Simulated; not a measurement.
Reaction (ligand exchange at the Sn–N bond): `[CH3][SnH]([NH2])[F]` + `CC(C)(C)N` → `[CH3][SnH]([F])[NH]C(C)(C)C` + NH₃

Calculated with an electronic-structure code (gas phase, PBE0-D4/def2-TZVP geometries, no zero-point term in ΔE). CBS: MP2 limit from def2 TZ/QZ plus the TZ coupled-cluster correction, frozen cores. This one scheme is used for every species. DFT in def2-TZVPP. HSE06 is defined as in plane-wave codes. Elements past krypton have def2 core potentials. For Sn outer-core shells are correlated without core-valence functions, which leaves a few kJ/mol of doubt a bond. One conformer a species, not always the lowest.

```
             level  ΔE (kJ/mol)  difference from CCSD(T)/CBS
           BLYP-D4         -3.2                          1.8
         r2SCAN-D4          0.9                          5.9
           PBE0-D4          0.4                          5.4
        r2SCAN0-D4          2.0                          7.0
          HSE06-D4          0.6                          5.6
               PBE          8.4                         13.4
           LC-ωPBE          9.8                         14.8
RPA@PBE/def2-TZVPP         -5.1                         -0.1
SCS-MP2/def2-QZVPP         -2.3                          2.7
     MP2/CBS(def2)         -7.4                         -2.4
       CCSD(T)/CBS         -5.0                            0
```

Largest T1 diagnostic among the species: 0.013.

In def2-TZVPP, CCSD(T) changes the Hartree–Fock value by −21.2 kJ/mol (the triples alone add −3.5 kJ/mol) and MP2 changes it by −23.6 kJ/mol. Leaving LDA and LC-ωPBE aside and taking each functional with its dispersion term where it has one, the values, not all of them listed here, spread over 9.6 kJ/mol, from revPBE-D4 to B2PLYP. LDA lies −6.3 kJ/mol from PBE without D4. The D4 term adds −14.3 kJ/mol with B3LYP and −8.6 kJ/mol with PBE0; it sums over pairs of atoms, weighted by their polarisabilities, and B3LYP, whose exchange is more repulsive, gets the larger term.

B3LYP here is the variant with VWN-RPA as its local correlation; programs differ in this.

CCSD(T)/CBS has its own doubt, a few kJ/mol and more with outer-core shells, so smaller differences from it don't rank the levels.

Wall times of runs on species here (4 to 22 atoms): LC-wPBE/def2-TZVPP single point (3 runs), 0.75 to 6 s each on 2 to 6 threads, plus one NVIDIA H100 GPU for one of the runs; r2SCAN-D4/def2-TZVPP single point (4 runs), 1.4 to 6.5 s each on 2 to 6 threads, plus one NVIDIA H100 GPU for one of the runs; CCSD(T)/def2-QZVPP single point, 10 s on 2 threads; PBE0-D4/def2-TZVP vibrational analysis (3 runs), 7.5 s to 5.1 min each on 2 to 4 threads. They ran on AMD EPYC 7R13 or Arm Neoverse V1 (where recorded). Some hosts and some GPUs were shared, and the program was a development build.
